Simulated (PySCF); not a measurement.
Isomers of C6H9NSi. Method: TDDFT CAM-B3LYP/def2-SVPD, vertical, gas phase, core orbitals frozen in the response (PySCF 2.14.0, density-fitted response routines). Geometries: GFN2-xTB; one conformer of each isolated species. Triplets are in the Tamm–Dancoff approximation.

A. `C=C(C#N)[C@@H]1[SiH2][C@@H]1C`
B. `[H]/N=C(\C=C)CC#C[SiH3]`
C. `N[SiH2]C1=C[C@@H]2C=C[C@H]12`
D. `c1c(cccc1)N[SiH3]`

Lowest singlet levels (six at most, fewer where fewer were computed) with oscillator strengths:

1. 268 nm (f 0.006); 213 nm (f 0.006); 209 nm (f 0.213); 202 nm (f 0.058); 198 nm (f 0.002); 189 nm (f 0.031); T1 3.54 eV
2. 251 nm (f 0.037); 227 nm (f 0.000); 221 nm (f 0.246); 197 nm (f 0.001); 194 nm (f 0.005); 189 nm (f 0.000); T1 3.96 eV
3. 241 nm (f 0.218); 206 nm (f 0.135); 202 nm (f 0.101); 199 nm (f 0.022); 187 nm (f 0.050); 185 nm (f 0.010); T1 3.37 eV
4. 229 nm (f 0.012); 216 nm (f 0.024); 197 nm (f 0.034); 194 nm (f 0.010); 183 nm (f 0.009); 182 nm (f 0.007); T1 3.77 eV

Question: Match each spectrum to its molecule.

Answer: 1 = B, 2 = D, 3 = A, 4 = C.
- A: S1 at 5.15 eV, HOMO→LUMO (96%); Löwdin shares by element: HOMO carbon 49% or more, silicon 22% (atoms not listed hold the other 30%); LUMO carbon 61% or more, nitrogen 12% (atoms not listed hold the other 26%); HOMO -8.07 and LUMO -0.23 eV.
- B: S1 at 4.62 eV, HOMO→LUMO (71%), HOMO-3→LUMO (21%); Löwdin shares by element: HOMO carbon 41% or more, nitrogen 34% (atoms not listed hold the other 25%); LUMO carbon 61% or more, nitrogen 18% (atoms not listed hold the other 21%); HOMO -8.88 and LUMO -0.43 eV.
- C: S1 at 5.42 eV, HOMO→LUMO (94%); Löwdin shares by element: HOMO carbon 85% or more (atoms not listed hold the other 15%); LUMO carbon 60% or more (atoms not listed hold the other 40%); HOMO -8.25 and LUMO 0.48 eV.
- D: S1 at 4.94 eV, HOMO→LUMO (86%), HOMO-1→LUMO+2 (11%); Löwdin shares by element: HOMO carbon 41% or more, nitrogen 26% (atoms not listed hold the other 34%); LUMO carbon 69% or more (atoms not listed hold the other 31%); HOMO -7.19 and LUMO 0.91 eV; point group Cs, 2 of its 6 listed states under f = 0.0005.

Run times: 4 timed runs behind this (TDDFT CAM-B3LYP/def2-SVPD; inputs of 17 atoms) needed 66 s to 2.2 min of wall time each, on one thread of Arm Neoverse V1 (where recorded). Some hosts were shared, so the times are rough.
